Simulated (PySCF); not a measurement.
Isomers of C8H13OP, mass 156.070 u with the commonest isotopes. Method used: PBE0/pcSseg-1 in PySCF (dipole) on a GFN2-xTB geometry, gas phase. One conformer each, none proved a minimum here; rigid rotors.

Task: Order these by radius of gyration √(Σ m r²/M), largest first.
A. `[CH3:1][CH:2]([CH3:3])[P:4]1(=[O:5])[CH:6]=[CH:7][CH2:8][CH:9]=[CH:10]1` with C1–C2–P4–O5 -60°, C2–P4–C6–C7 86°, C6–C7–C8–C9 32°, C7–C8–C9–C10 -33°, C2–P4–C10–C9 -86°
B. `[CH3:1][CH2:2][c:3]1[cH:4][c:5]([O:6][CH3:7])[pH:8][c:9]1[CH3:10]` with C1–C2–C3–C4 -85°, C4–C5–O6–C7 -173°
C. `[CH3:1][C:2]1=[CH:3][P@@:4]1(=[O:5])[CH:6]1[CH2:7][CH2:8][CH2:9][CH2:10]1` with C3–P4–C6–C7 42°, C2–C3–P4–O5 106°, P4–C6–C7–C8 88°, C6–C7–C8–C9 42°, C7–C8–C9–C10 -38°
D. `[CH2:1]=[C:2]([CH3:3])[P:4]1[CH2:5][CH2:6][C:7](=[O:8])[CH2:9][CH2:10]1` with C1–C2–P4–C5 -30°, C2–P4–C5–C6 -161°, P4–C5–C6–C7 65°, C5–C6–C7–O8 117°, C6–C7–C9–C10 62°
E. `[CH2:1]=[CH:2][C:3]1=[C:4]([CH3:5])[CH2:6][CH2:7][P@@:8]1([CH3:9])=[O:10]` with C1–C2–C3–C4 174°, C3–C4–C6–C7 -17°, C4–C6–C7–P8 24°, C6–C7–P8–C9 87°, C2–C3–P8–C7 -169°

Result: B (2.403 Å), D (2.344 Å), C (2.176 Å), E (2.142 Å), A (2.116 Å).

Task: Order these by rotational constant C, largest first.
A. `[CH:1]#[C:2][CH2:3][P:4]([CH:5]=[CH2:6])[CH2:7][CH2:8][CH2:9][OH:10]` with C2–C3–P4–C5 -45°, C3–P4–C5–C6 155°, C3–P4–C7–C8 106°, P4–C7–C8–C9 -56°, C7–C8–C9–O10 -56°
B. `[CH3:1][CH2:2][c:3]1[cH:4][c:5]([O:6][CH3:7])[pH:8][c:9]1[CH3:10]` with C1–C2–C3–C4 -85°, C4–C5–O6–C7 -173°
C. `[CH2:1]=[C:2]([CH3:3])[P:4]1[CH2:5][CH2:6][C:7](=[O:8])[CH2:9][CH2:10]1` with C1–C2–P4–C5 -30°, C2–P4–C5–C6 -161°, P4–C5–C6–C7 65°, C5–C6–C7–O8 117°, C6–C7–C9–C10 62°
D. `[CH2:1]=[CH:2][C:3]1=[C:4]([CH3:5])[CH2:6][CH2:7][P@@:8]1([CH3:9])=[O:10]` with C1–C2–C3–C4 174°, C3–C4–C6–C7 -17°, C4–C6–C7–P8 24°, C6–C7–P8–C9 87°, C2–C3–P8–C7 -169°
E. `[CH3:1][CH:2]([CH3:3])[P:4]1(=[O:5])[CH:6]=[CH:7][CH2:8][CH:9]=[CH:10]1` with C1–C2–P4–O5 -60°, C2–P4–C6–C7 86°, C6–C7–C8–C9 32°, C7–C8–C9–C10 -33°, C2–P4–C10–C9 -86°

Result: E (885.8 MHz), D (782.3 MHz), A (650.3 MHz), C (632.8 MHz), B (577.7 MHz).

Task: Order these by dipole moment, smallest first.
A. `[CH3:1][CH2:2][c:3]1[cH:4][c:5]([O:6][CH3:7])[pH:8][c:9]1[CH3:10]` with C1–C2–C3–C4 -85°, C4–C5–O6–C7 -173°
B. `[CH3:1][C:2]1=[CH:3][P@@:4]1(=[O:5])[CH:6]1[CH2:7][CH2:8][CH2:9][CH2:10]1` with C3–P4–C6–C7 42°, C2–C3–P4–O5 106°, P4–C6–C7–C8 88°, C6–C7–C8–C9 42°, C7–C8–C9–C10 -38°
C. `[CH2:1]=[C:2]([CH3:3])[P:4]1[CH2:5][CH2:6][C:7](=[O:8])[CH2:9][CH2:10]1` with C1–C2–P4–C5 -30°, C2–P4–C5–C6 -161°, P4–C5–C6–C7 65°, C5–C6–C7–O8 117°, C6–C7–C9–C10 62°
D. `[CH3:1][CH:2]([CH3:3])[P:4]1(=[O:5])[CH:6]=[CH:7][CH2:8][CH:9]=[CH:10]1` with C1–C2–P4–O5 -60°, C2–P4–C6–C7 86°, C6–C7–C8–C9 32°, C7–C8–C9–C10 -33°, C2–P4–C10–C9 -86°
E. `[CH:1]#[C:2][CH2:3][P:4]([CH:5]=[CH2:6])[CH2:7][CH2:8][CH2:9][OH:10]` with C2–C3–P4–C5 -45°, C3–P4–C5–C6 155°, C3–P4–C7–C8 106°, P4–C7–C8–C9 -56°, C7–C8–C9–O10 -56°
F. `[CH2:1]=[CH:2][C:3]1=[C:4]([CH3:5])[CH2:6][CH2:7][P@@:8]1([CH3:9])=[O:10]` with C1–C2–C3–C4 174°, C3–C4–C6–C7 -17°, C4–C6–C7–P8 24°, C6–C7–P8–C9 87°, C2–C3–P8–C7 -169°

Result: A (0.96 D), E (2.07 D), C (2.39 D), B (4.39 D), F (4.77 D), D (4.92 D).

```tsv
SMILES	point group	Ia (u·Å²)	Ib (u·Å²)	Ic (u·Å²)	κ	μa (D)	μb (D)	μc (D)
C=CC1=C(C)CC[P@@]1(C)=O	C1	353.13	433.15	645.98	0.18	3.80	0.89	2.73
C=C(C)P1CCC(=O)CC1	C1	218.12	698.83	798.69	-0.89	2.27	0.28	0.69
C#CCP(C=C)CCCO	C1	350.74	595.02	777.11	-0.50	0.78	0.84	1.72
CC(C)P1(=O)C=CCC=C1	Cs	286.55	540.63	570.54	-0.89	2.77	0.01	4.06
CCc1cc(OC)[pH]c1C	C1	255.57	672.07	874.88	-0.75	0.28	0.73	0.55
CC1=C[P@@]1(=O)C1CCCC1	C1	301.44	521.66	655.39	-0.56	1.19	3.94	1.54
C=C(C)[P@@]1(=O)CC=C(C)C1	C1	281.03	546.23	642.89	-0.73	2.52	3.43	0.65
```

Time and hardware: 7 timed runs behind this (PBE0/pcSseg-1 NMR shielding; inputs of 23 atoms) needed 56 s to 3.1 min of wall time each (median 79 s), on one thread of various Arm Neoverse processors (where recorded). Some hosts were shared with other jobs.
